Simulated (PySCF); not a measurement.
Numbering as in the mapped SMILES `[CH3:1][Si:2]1([PH2:3])[CH2:4][CH2:5]1`. Hydrogens are named by the atom that carries them.

Geometry: PBE0-D3(BJ)/def2-SVP; GIAO absolute shieldings from PySCF 2.14, gas phase, non-relativistic, averaged over equivalent atoms.

At LC-wPBE/pcSseg-1 (144 basis functions, 21 s wall time on 1 thread of an Arm Neoverse V1, shared host):
```json
{"atoms": "C1", "σ (ppm)": "191.2"}
{"atoms": "C4/C5", "σ (ppm)": "192.8"}
{"atoms": "Si2", "σ (ppm)": "455.7"}
{"atoms": "P3", "σ (ppm)": "594.5"}
{"atoms": "H(P3)", "σ (ppm)": "29.44"}
{"atoms": "Hb(C4)/Ha(C5)", "σ (ppm)": "30.89"}
{"atoms": "Ha(C4)/Hb(C5)", "σ (ppm)": "30.94"}
{"atoms": "H(C1)", "σ (ppm)": "31.04"}
```

Estimate the result of repeating the calculation with PBE0/IGLO-III.

Answers


```csv
atoms,σ at PBE0/IGLO-III,change
C1,184.5,-6.7
C4/C5,185.7,-7.1
Si2,443.0,-12.7
P3,580.3,-14.2
H(P3),29.40,-0.04
Hb(C4)/Ha(C5),30.82,-0.07
Ha(C4)/Hb(C5),30.86,-0.08
H(C1),31.02,-0.02
```

The largest change is at P3 (phosphorus bonded to Si, 2 H). Cost: 283 basis functions, 34 s wall time on 1 thread of an Arm Neoverse V2, shared host.
